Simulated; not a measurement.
`CO[SiH2]S[SiH2]O` + ethanol → `CCO[SiH2]OC` + `O[SiH2]S`  (ligand exchange at the Si–S bond)

Isolated molecules relaxed with PBE0-D4/def2-TZVP; ΔE leaves out vibrations. CCSD(T)/CBS adds triple-zeta CCSD(T) − MP2 to the extrapolated MP2 energy (def2 sets, frozen cores). DFT in def2-TZVPP. One conformer a species, not always the lowest.

```tsv
species	ωB97M-V energy (Eh)
`CO[SiH2]S[SiH2]O`	-1170.66566
`CCO`	-155.02780
`CCO[SiH2]OC`	-560.33092
`O[SiH2]S`	-765.37437
```

Question: Work out ΔE.

Answer: ΔE = (-560.33092) + (-765.37437) − (-1170.66566) − (-155.02780) = -0.01183 Eh = -7.4 kcal/mol. CCSD(T)/CBS gives -7.5 kcal/mol.

Largest T1 diagnostic among the species: 0.012.

The D4 term adds +2.7 kcal/mol with B3LYP and +1.4 kcal/mol with PBE0; it sums over pairs of atoms, weighted by their polarisabilities, and B3LYP, whose exchange is more repulsive, gets the larger term. In def2-TZVPP, CCSD(T) changes the Hartree–Fock value by +6.2 kcal/mol (the triples alone add +1.3 kcal/mol) and MP2 changes it by +7.2 kcal/mol.

B3LYP here is the variant with VWN-RPA as its local correlation; programs differ in this.

Wall-clock times of runs on species here: PBE0-D4/def2-TZVP vibrational analysis (3 runs), 63 s to 1.9 min each. They ran on 2 to 3 threads of AMD EPYC 7571 (where recorded), plus one NVIDIA H100 GPU for one of the runs. Some shared hosts and GPUs; development build.
